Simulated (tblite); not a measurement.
Species: C₅H₁₅NOSi₂.
Structure used (GFN2-xTB), in Å, numbered top down from 1:
```
atom  x, y, z in Å
C1    -1.126    2.838   -0.932
C2    -1.294    1.578   -0.549
N3    -0.308    0.623   -0.419
Si4    1.355    1.023   -0.676
O5     2.214   -0.309   -0.357
Si6    3.265   -1.360    0.273
C7    -0.731   -0.718   -0.036
C8    -1.697   -1.324   -1.056
C9    -1.316   -0.738    1.377
H10   -0.165    3.241   -1.188
H11   -1.968    3.502   -0.995
H12   -2.291    1.236   -0.308
H13    1.635    1.312   -2.083
H14    1.795    2.056    0.263
H15    3.467   -1.030    1.683
H16    2.640   -2.673    0.116
H17    4.499   -1.237   -0.497
H18    0.175   -1.328   -0.032
H19   -2.649   -0.798   -1.068
H20   -1.885   -2.366   -0.809
H21   -1.263   -1.272   -2.052
H22   -0.612   -0.287    2.073
H23   -2.252   -0.187    1.427
H24   -1.503   -1.764    1.685
```

Level: GFN2-xTB in tblite, geometry and Hessian alike; calculated harmonic values, unscaled, isolated species. The method is semi-empirical: single wavenumbers can be off by several per cent or more. Modes of hydrogen on silicon can be 10 to 20 % off. One conformer, not necessarily the lowest. The optimisation stopped once no atom felt more than 0.01 eV/Å.

Lowest wavenumbers of the output (negative numbers stand for imaginary wavenumbers):
```
mode    cm-1
  1     -36.8
  2      11.3
  3      32.4
  4      48.6
  5      67.4
  6     106.9
  7     153.6
  8     156.0
  9     197.7
 10     202.1
```

Task: Is this structure a minimum?

Result: Not by this Hessian. 1 mode is imaginary beyond 20i (37i cm⁻¹), so at this level the point lies at or near a first-order saddle. The curvature is small, so loose convergence or finite differences may be the whole cause.

Task: Which atoms move in the imaginary mode?

Result: 37i: H15 (Si–H hydrogen) 35 %, H17 (Si–H hydrogen) 29 %, H16 (Si–H hydrogen) 26 %. These are shares of the mass-weighted motion.

Task: What is the remedy?

Result: Step along that mode in both directions, optimise again with tighter thresholds and repeat the frequencies. The zero-point energy of this point (116.8 kcal/mol) counts the 65 real modes alone, and thermal corrections from it aren't those of a minimum.

On one thread, Arm Neoverse N1 (aarch64), shared host, this took 2.2 s. The figure is for the frequency step alone.
